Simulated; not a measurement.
C2H5FSSi can be A, `C=C(F)[SiH2]S`, or B, `F/C(S)=C\[SiH3]`.

Isolated molecules relaxed with PBE0-D4/def2-TZVP; ΔE leaves out vibrations. CCSD(T)/CBS adds triple-zeta CCSD(T) − MP2 to the extrapolated MP2 energy (def2 sets, frozen cores). Functionals use def2-TZVPP. B3LYP here is the variant with VWN-RPA as its local correlation; programs differ in this. One conformer a species, not always the lowest.

(1) Which is lower in electronic energy at CCSD(T)/CBS, and by how much? (An estimate is asked.)

(2) Give E(B) − E(A) in kJ/mol with PBE-D4, B3LYP-D4, ωB97M-V, PBE0-D4, CCSD(T)/def2-SVP, MP2/def2-TZVPP, B3LYP. (Best estimate.)

(3) Does the order hold for the free energy at 298.15 K (harmonic terms from PBE0-D4)? (Estimate.)

Largest T1 diagnostic: 0.013.

Results:

(1) The program gave: A, by 90.2 kJ/mol.

(2) Computed: PBE-D4 80.4, B3LYP-D4 85.0, ωB97M-V 87.1, PBE0-D4 84.4, CCSD(T)/def2-SVP 73.9, MP2/def2-TZVPP 85.1, B3LYP 84.6. None reverses the order clearly.

(3) The calculation gave: Yes: G(B) − G(A) = +83.0 kJ/mol, for one conformer each. Modes under 60 cm⁻¹, often nearly free rotors, make the harmonic entropy too high.

In def2-TZVPP, CCSD(T) changes the Hartree–Fock value by −7.7 kJ/mol (the triples alone add −2.2 kJ/mol) and MP2 changes it by −9.1 kJ/mol. Leaving LDA and LC-ωPBE aside and taking each functional with its dispersion term where it has one, the values, not all of them listed here, spread over 10.6 kJ/mol, from revPBE-D4 to BHLYP-D4. LDA lies −7.6 kJ/mol from PBE without D4.

Wall-clock times of runs on species here (10 atoms): revPBE-D4/def2-TZVPP single point (2 runs), 0.75 to 2.3 s each; BHLYP-D4/def2-TZVPP single point (2 runs), 1.1 to 3.4 s each; B97M-V/def2-TZVPP single point (2 runs), 2.6 to 9.5 s each; PBE0-D4/def2-TZVP vibrational analysis (2 runs), 54 s to 2.9 min each. They ran on 4 threads of AMD EPYC 9R45 (where recorded). Some hosts were shared, so the times are rough. The program was a development build.
